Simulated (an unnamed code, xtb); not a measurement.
## Relative energy of two structures of CH4FOSi−

Structure a is a singlet given by its coordinates and structure b is `[O-][SiH2]CF`, a singlet. Both are isolated ions in the gas phase, relaxed with BLYP-D3(BJ)/def2-SVPD; the shapes shown needn't be the lowest conformers.

a (Å):

```xyz
8

C    -2.6936    0.0792   -1.8621
F    -3.3191   -1.8241    1.0731
O    -3.4215   -1.2085   -1.4970
Si   -2.7532   -0.5726   -0.0353
H    -3.4060    0.8140   -2.2989
H    -1.8761   -0.1323   -2.5867
H    -1.2936   -0.7758    0.3233
H    -3.4341    0.5485    0.7260
```

Close contacts (Å): C1–O3 1.52, C1–Si4 1.94, F2–Si4 1.76, O3–Si4 1.73, C1–H5 1.11, C1–H6 1.11, Si4–H7 1.52, Si4–H8 1.52.

b (Å):

```xyz
8

C    -1.5129    0.3339   -1.8433
F    -2.4060    1.0070   -2.7818
O    -1.3417   -0.9928    0.7975
Si   -2.3773   -0.2569   -0.1901
H    -3.5672   -1.0756   -0.7145
H    -3.0469    1.0322    0.3110
H    -0.6949    1.0555   -1.6364
H    -1.0801   -0.5227   -2.4016
```

Runs give these differences E(b) − E(a): GFN2-xTB −38.3 kJ/mol; HF/STO-3G +59.9 kJ/mol (at GFN2-xTB geometries); r2SCAN-D4/def2-SVPD +36.8 kJ/mol (at GFN2-xTB geometries).

Problem. Which of the two would you expect CCSD(T)/def2-SVPD + ΔMP2/def2-TZVPPD electronic energies to favour?

Solution. Structure a; the calculation gives E(b) − E(a) = +44.3 kJ/mol.

Level by level:

| level | geometry | E(b) − E(a) (kJ/mol) | departure from the last row (kJ/mol) | job, with rough time for the two |
| --- | --- | --- | --- | --- |
| GFN2-xTB | GFN2-xTB | −38.3 | −82.6 | optimisation |
| HF/STO-3G | GFN2-xTB | +59.9 | +15.6 | single point, 1 s |
| r2SCAN-D4/def2-SVPD | GFN2-xTB | +36.8 | −7.5 | single point, 7.2 s |
| BLYP-D3(BJ)/def2-SVPD | BLYP-D3(BJ)/def2-SVPD | +22.8 | −21.5 | optimisation, 51 s |
| HF/def2-SVPD | BLYP-D3(BJ)/def2-SVPD | +22.0 | −22.3 | part of the CCSD(T) run |
| MP2/def2-SVPD | BLYP-D3(BJ)/def2-SVPD | +35.7 | −8.6 | part of the CCSD(T) run |
| CCSD(T)/def2-SVPD | BLYP-D3(BJ)/def2-SVPD | +33.6 | −10.8 | single point |
| CCSD(T)/def2-SVPD + ΔMP2/def2-TZVPPD | BLYP-D3(BJ)/def2-SVPD | +44.3 |  | single point, 54 s |

GFN2-xTB puts the two in the other order. The largest departure from CCSD(T)/def2-SVPD + ΔMP2/def2-TZVPPD is that of GFN2-xTB, 82.6 kJ/mol. The last row adds to CCSD(T) the change of the MP2 difference between the two basis sets, here +10.8 kJ/mol.

With harmonic frequencies from BLYP-D3(BJ)/def2-SVPD (ideal gas, rigid rotor, one conformer each, 298.15 K, 1 atm): the zero-point term adds +0.3 kJ/mol; ΔH is +45.7 and ΔG +41.5 kJ/mol.

The correlated steps freeze 8 core orbitals. Codes used: unnamed code, xtb 6.7.1; the last row on 2 threads of Intel(R) Xeon(R) Processor @ 2.50GHz (Skylake/Cascade Lake) on a shared host.
